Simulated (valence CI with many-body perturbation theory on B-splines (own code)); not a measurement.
# Lr LXV: calculated level list

Calculated by relativistic CI+MBPT: three valence electrons over a frozen Dirac-Fock core [Kr], radial functions for each j: 9 s, 9 p, 10 d, 8 f, 5 g, 3 h, 1 i, with the one-electron correlation potential Σ1, the two-electron term Σ2, the three-electron term Σ3, Breit, model QED; selected CI, second order for the rest (own B-spline code, finite nucleus).

The last digits are not significant, and no measured levels were compared; by estimate large intervals hold to a few tenths of a per cent, small ones and those within an open d or f shell to about a per cent. The list stops below the first excitations out of the core. Only levels of the ground parity were solved; by the run's estimate the other parity begins above the list, which can be wrong where configurations are misplaced.

Levels 1 to 15 of 15, with energies above the lowest level, (4d3/2^3) J=3/2. "Leading %" is the weight of the configuration and term that name the level; weights of strongly mixed levels are sums over their largest components and can fall short. In the jj column 3d3/2^4 stands for four electrons in 3d with j = 3/2.

```
No.  Configuration  Term     J  E (cm⁻¹)  Leading %      g             Leading jj  Second component
  1            4d³    ²D   3/2         0         43  0.760        4d3/2^3 (100 %)       38 % 4d³ ⁴F
  2            4d³    ⁴F   5/2    803440         78  1.060  4d3/2^2 4d5/2 (100 %)       20 % 4d³ ²D
  3            4d³    ⁴P   3/2    830140         38  1.148  4d3/2^2 4d5/2 (100 %)       35 % 4d³ ⁴F
  4            4d³    ²H   9/2    855120         50  1.020  4d3/2^2 4d5/2 (100 %)       40 % 4d³ ²G
  5            4d³    ²G   7/2    858440         51  1.027  4d3/2^2 4d5/2 (100 %)       25 % 4d³ ²F
  6            4d³    ⁴P   1/2    858810         55  1.764  4d3/2^2 4d5/2 (100 %)       45 % 4d³ ²P
  7            4d³    ²D   5/2    981360         53  1.194   4d3/2^2 4d5/2 (99 %)       25 % 4d³ ²F
  8            4d³    ⁴F   7/2   1650000         73  1.140  4d3/2 4d5/2^2 (100 %)       24 % 4d³ ²G
  9            4d³    ⁴F   9/2   1677900         47  1.126  4d3/2 4d5/2^2 (100 %)       39 % 4d³ ²H
 10            4d³    ⁴P   3/2   1698800         40  1.089  4d3/2 4d5/2^2 (100 %)       36 % 4d³ ²D
 11            4d³    ²P   1/2   1714700         55  1.553  4d3/2 4d5/2^2 (100 %)       45 % 4d³ ⁴P
 12            4d³    ⁴P   5/2   1714900         49  1.338   4d3/2 4d5/2^2 (99 %)       30 % 4d³ ²D
 13            4d³    ²H  11/2   1724700        100  1.080  4d3/2 4d5/2^2 (100 %)                  
 14            4d³    ²F   7/2   1766200         73  1.071  4d3/2 4d5/2^2 (100 %)       25 % 4d³ ²G
 15            4d³    ²F   5/2   1769500         46  1.066  4d3/2 4d5/2^2 (100 %)       41 % 4d³ ²D
```

The ionisation energy to 4d² ³F2 of the next ion comes out as 4449.5 eV (NIST: 4448 ± 24 eV (theoretical)). All 15 levels together are meant to be complete up to 1769800 cm⁻¹.

Cost: the calculation behind this took 47 s of wall time on one thread of Arm Neoverse V2. The host was shared with other jobs, which can slow a run.
